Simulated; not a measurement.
`CO[Si@@H](N)[Si@H](N)F` + CH₄ → `C[Si@H](N)[Si@@H](N)F` + CH₃OH  (formal exchange of groups at the Si–O bond)

Computed with an electronic-structure code on PBE0-D4/def2-TZVP structures; ΔE is electronic, products minus reactants. CBS: MP2 limit from def2 TZ/QZ plus the TZ coupled-cluster correction, frozen cores. This one scheme is used for every species. DFT in def2-TZVPP. B3LYP here is the variant with VWN-RPA as its local correlation; programs differ in this. Each species was taken in one conformer, which may not be the lowest.

`CO[Si@@H](N)[Si@H](N)F`:

Cartesian coordinates in Å:
```
C 0.879 -1.837 -0.604
O -0.327 -1.608 0.085
Si -0.566 -0.269 1.029
N 0.585 0.004 2.260
Si -0.491 1.634 -0.344
N -1.184 1.230 -1.842
F 1.072 2.054 -0.438
H 0.763 -2.736 -1.211
H 1.139 -1.002 -1.267
H 1.713 -1.990 0.090
H -1.886 -0.536 1.649
H 0.652 -0.555 3.095
H 1.416 0.548 2.096
H -1.165 2.863 0.147
H -1.149 0.294 -2.209
H -1.451 1.906 -2.537
```

CH₄:

Z-matrix (Å, degrees):
```
C
H 1 1.090
H 1 1.090 2 109.5
H 1 1.090 2 109.5 3 -120.0
H 1 1.090 2 109.5 3 120.0
```

`C[Si@H](N)[Si@@H](N)F`:

Z-matrix (Å, degrees):
```
C
Si 1 1.869
H 1 1.094 2 111.0
H 1 1.092 2 110.8 3 120.6
H 1 1.093 2 110.6 3 -119.3
N 2 1.737 1 108.0 3 -60.7
Si 2 2.343 1 111.4 3 -174.3
H 2 1.498 1 108.0 3 63.7
H 6 1.009 2 118.1 1 -177.2
H 6 1.010 2 118.3 1 46.7
N 7 1.702 2 105.2 1 64.8
F 7 1.617 2 108.4 1 -173.3
H 7 1.486 2 117.7 1 -55.1
H 11 1.008 7 119.9 2 36.3
H 11 1.006 7 123.5 2 -168.4
```

CH₃OH:

Cartesian coordinates in Å:
```
C 0.175 0.073 0.302
O -0.028 -0.022 -1.090
H 1.179 0.471 0.452
H 0.118 -0.903 0.800
H -0.537 0.755 0.782
H -0.907 -0.374 -1.246
```

```
             level  ΔE (kcal/mol)  difference from CCSD(T)/CBS
            PBE-D4           25.4                         -1.7
          B3LYP-D4           28.4                          1.3
            r2SCAN           27.4                          0.3
              PBE0           24.9                         -2.2
             B3LYP           27.4                          0.3
SCS-MP2/def2-TZVPP           27.9                          0.8
    MP2/def2-QZVPP           27.7                          0.6
SCS-MP2/def2-QZVPP           27.9                          0.8
     MP2/CBS(def2)           27.6                          0.5
    CCSD/CBS(def2)           27.1                          0.0
       CCSD(T)/CBS           27.1                            0
```

Largest T1 diagnostic among the species: 0.012.

In def2-TZVPP, CCSD(T) changes the Hartree–Fock value by −1.9 kcal/mol (the triples alone add −0.0 kcal/mol) and MP2 changes it by −1.4 kcal/mol. The D4 term adds +1.0 kcal/mol with B3LYP and +0.6 kcal/mol with PBE0; it sums over pairs of atoms, weighted by their polarisabilities, and B3LYP, whose exchange is more repulsive, gets the larger term.

CCSD(T)/CBS has its own doubt, a few kJ/mol and more with outer-core shells, so smaller differences from it don't rank the levels.

Wall times of runs on species here (5 to 16 atoms): PBE0-D4/def2-TZVPP single point (4 runs), 0.25 to 6 s each on 2 to 3 threads, plus one NVIDIA H100 GPU for 2 of the runs; PBE-D4/def2-TZVPP single point (4 runs), 0.3 to 3.8 s each on 2 to 3 threads, plus one NVIDIA H100 GPU for 2 of the runs; CCSD(T)/def2-TZVPP single point (4 runs), 0.55 to 46 s each on 2 to 3 threads, plus one NVIDIA H100 GPU for 2 of the runs; MP2/def2-QZVPP single point (2 runs), 4.2 to 15 s each on one NVIDIA H100 GPU, with 2 to 3 threads; PBE0-D4/def2-TZVP vibrational analysis (3 runs), 1.7 s to 3.7 min each on 2 to 3 threads, plus one NVIDIA H100 GPU for one of the runs; CCSD(T)/def2-QZVPP single point (2 runs), 4.8 to 87 s each on 2 threads. The processor was AMD EPYC 7R13 (where recorded). Some hosts and some GPUs were shared, and the program was a development build.
